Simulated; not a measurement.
Computed with an electronic-structure code on PBE0-D4/def2-TZVP structures; ΔE is electronic, products minus reactants. CCSD(T)/CBS is the MP2 limit (def2-TZVPP, def2-QZVPP) plus CCSD(T) − MP2 in def2-TZVPP, frozen cores. Functionals use def2-TZVPP. B3LYP here is the variant with VWN-RPA as its local correlation; programs differ in this. One conformer a species, not always the lowest.

`C=[C](N)[AlH2]` + `CO[SiH2]C[SiH3]` → `[AlH2][SiH2]C[SiH3]` + `C=C(N)OC`  (formal exchange of groups at the Al–C bond)

`C=[C](N)[AlH2]`:

```xyz
10

C    -0.271    1.313    0.474
C    -0.234    0.016    0.108
N    -1.327   -0.822    0.197
Al    1.520   -0.579   -0.492
H    -1.179    1.803    0.823
H     0.625    1.921    0.443
H    -1.327   -1.654   -0.365
H    -2.237   -0.399    0.298
H     1.710   -2.050   -1.072
H     2.719    0.451   -0.414
```

`CO[SiH2]C[SiH3]`:

Cartesian coordinates in Å:
```
C 0.066 2.662 1.374
O 0.367 1.719 0.374
Si -0.201 0.175 0.418
C 0.435 -0.707 -1.084
Si -0.097 -2.496 -1.233
H 0.430 2.338 2.357
H 0.556 3.602 1.118
H -1.013 2.842 1.446
H -1.693 0.184 0.434
H 0.261 -0.501 1.665
H 1.530 -0.667 -1.073
H 0.099 -0.165 -1.974
H 0.377 -3.280 -0.062
H 0.463 -3.111 -2.467
H -1.580 -2.595 -1.292
```

`[AlH2][SiH2]C[SiH3]`:

Z-matrix (Å, degrees):
```
Si
C 1 1.909
Al 1 2.466 2 98.7
H 1 1.492 2 110.0 3 123.7
H 1 1.492 2 107.5 3 -120.2
Si 2 1.853 1 104.2 3 37.4
H 2 1.092 1 114.0 3 160.6
H 2 1.095 1 108.7 3 -78.5
H 3 1.589 1 123.3 2 -115.1
H 3 1.593 1 116.3 2 72.0
H 6 1.486 2 117.4 1 -164.7
H 6 1.531 2 107.2 1 -48.7
H 6 1.483 2 112.6 1 65.8
```

`C=C(N)OC`:

Z-matrix (Å, degrees):
```
C
O 1 1.407
H 1 1.095 2 111.1
H 1 1.094 2 111.0 3 121.7
H 1 1.089 2 106.3 3 -119.2
C 2 1.349 1 117.1 3 -59.9
N 6 1.382 2 108.9 1 -177.8
C 6 1.340 2 125.8 1 -0.1
H 7 1.006 6 114.1 2 -162.3
H 7 1.008 6 113.3 2 -31.3
H 8 1.081 6 119.7 2 179.2
H 8 1.077 6 122.3 2 -2.8
```

| level | ΔE (kJ/mol) | difference from CCSD(T)/CBS |
| --- | --- | --- |
| PBE-D4 | 88.9 | -33.6 |
| r2SCAN-D4 | 105.7 | -16.8 |
| PBE0-D4 | 94.0 | -28.5 |
| B3LYP-D4 | 121.9 | -0.6 |
| ωB97X-V | 112.0 | -10.5 |
| ωB97M-V | 119.4 | -3.1 |
| B2PLYP | 130.1 | 7.6 |
| PBE | 92.7 | -29.8 |
| r2SCAN | 106.6 | -15.9 |
| PBE0 | 97.3 | -25.2 |
| B3LYP | 128.2 | 5.7 |
| HF/def2-TZVPP | 149.0 | 26.5 |
| MP2/def2-TZVPP | 129.9 | 7.4 |
| SCS-MP2/def2-TZVPP | 134.8 | 12.3 |
| CCSD/def2-TZVPP | 123.9 | 1.4 |
| CCSD(T)/def2-TZVPP | 119.1 | -3.4 |
| HF/def2-QZVPP | 151.4 | 28.9 |
| MP2/def2-QZVPP | 132.8 | 10.3 |
| SCS-MP2/def2-QZVPP | 137.8 | 15.3 |
| HF/CBS(def2) | 151.7 | 29.2 |
| MP2/CBS(def2) | 133.4 | 10.9 |
| CCSD/CBS(def2) | 127.3 | 4.8 |
| CCSD(T)/CBS | 122.5 | 0 |

Largest T1 diagnostic among the species: 0.012.

In def2-TZVPP, CCSD(T) changes the Hartree–Fock value by −29.8 kJ/mol (the triples alone add −4.8 kJ/mol) and MP2 changes it by −19.0 kJ/mol. From PBE to PBE0 (25 % exact exchange), in def2-TZVPP and without D4, ΔE moves by +4.5 kJ/mol. The D4 term adds −6.3 kJ/mol with B3LYP and −3.3 kJ/mol with PBE0; it sums over pairs of atoms, weighted by their polarisabilities, and B3LYP, whose exchange is more repulsive, gets the larger term.

CCSD(T)/CBS has its own doubt, a few kJ/mol and more with outer-core shells, so smaller differences from it don't rank the levels.

Wall-clock times of runs on species here (10 to 15 atoms): PBE-D4/def2-TZVPP single point (4 runs), 2 to 3.8 s each on 2 to 4 threads, plus one NVIDIA H100 GPU for one of the runs; B3LYP-D4/def2-TZVPP single point (4 runs), 2.4 to 6.5 s each on 2 to 4 threads, plus one NVIDIA H100 GPU for one of the runs; wB97X-V/def2-TZVPP single point (4 runs), 2.5 to 11 s each on 2 to 4 threads, plus one NVIDIA H100 GPU for one of the runs; wB97M-V/def2-TZVPP single point (4 runs), 3.8 to 16 s each on 2 to 4 threads, plus one NVIDIA H100 GPU for one of the runs; PBE0-D4/def2-TZVP relaxation (4 runs), 7.5 to 45 s each on 2 to 4 threads, plus one NVIDIA H100 GPU for one of the runs; PBE0-D4/def2-TZVP vibrational analysis (2 runs), 2.6 to 3.6 min each on 2 to 4 threads. They ran on various AMD EPYC and Arm Neoverse processors. The hosts and some GPUs were shared with other jobs. The program was a development build.
